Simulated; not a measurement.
Values are calculated unless marked as measured or tabulated.
Species: Al. Configuration: [Ne] 3s2 3p1. Level of theory: scalar-relativistic Kohn-Sham, PBE, spin-unpolarised, spherical densities, finite nucleus; Fermi nuclear charge, rms radius 3.061 fm (a radial shooting solver on a logarithmic mesh with Libxc functionals).

X-ray form factor f0, the Fourier transform of the density (f0(0) = 13):

sin(theta)/lambda (1/angstrom),f0 (electrons)
0.05,12.444
0.1,11.251
0.15,10.084
0.2,9.167
0.25,8.456
0.3,7.854
0.4,6.743
0.5,5.675
0.6,4.702
0.8,3.225
1,2.340
1.25,1.766
1.5,1.484
2,1.195

Run time: the run behind this needed 0.1 s (wall time) on one thread (processor not recorded).
